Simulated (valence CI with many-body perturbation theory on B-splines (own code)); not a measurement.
# Mt46+: key properties

Method: configuration interaction combined with many-body perturbation theory (CI+MBPT): three valence electrons over a frozen Dirac-Fock core [Kr] 4d10 4f14, radial functions for each j: 9 s, 9 p, 8 d, 6 f, 3 g, 1 h, with the one-electron correlation potential Σ1, the two-electron term Σ2, the three-electron term Σ3, Breit, model QED; selected CI, second order for the rest, scaled by the run's own slope (own B-spline code, finite nucleus).

The last digits are not significant, and no measured levels were compared; by estimate large intervals hold to a few tenths of a per cent, small ones and those within an open d or f shell to about a per cent. The list stops below the first excitations out of the core. The start configuration was taken from a lighter ion of the sequence.

Levels are named by their leading jj configuration (3d3/2^4 stands for four electrons in 3d with j = 3/2), which in mixed levels can hold well under half, so a name can repeat and another be missing.

Rates and lifetimes use the calculated energies. Strong lines usually hold to 10 to 20 %, long lifetimes can be off by a factor of two.

**Question.** What is the ground level?

**Answer.** (5s^2 5p1/2) J=1/2, composition 100 % 5s2 5p 2P°, g = 0.659.

**Question.** How well does LS coupling describe the low levels?

**Answer.** Among the lowest 7 levels the leading LS term, summed over configurations, holds 76 % on average. For single configurations the figures are 75 % in LS and 99 % in jj coupling. Terms mix most in the J = 1/2 level at 855670 cm⁻¹, where the leading one holds 49 %.

**Question.** What is the ionisation energy?

**Answer.** 2099 eV.

**Question.** Where does the other parity begin?

**Answer.** At (5s 5p1/2^2) J=1/2, 855670 cm⁻¹.

**Question.** Among levels below 2890400 cm⁻¹, which E1 lines absorb most strongly from the ground level?

**Answer.** to (5s 5p1/2 5p3/2) J=3/2 at 3.664 nm, f = 0.922; to (5s 5p1/2 5p3/2) J=1/2 at 3.657 nm, f = 0.682; to (5s 5p1/2^2) J=1/2 at 11.69 nm, f = 0.126.

**Question.** Name the longest-lived excited levels whose lifetime is computed, and their main decay.

**Answer.** (5s^2 5p3/2) J=3/2 at 1837300 cm⁻¹ lives 4.59 ns, mostly by E1 to (5s 5p1/2^2) J=1/2.

Cost: the run behind this needed 75 s of wall time on one thread of Arm Neoverse V2. The host was shared with other jobs, which can slow a run.
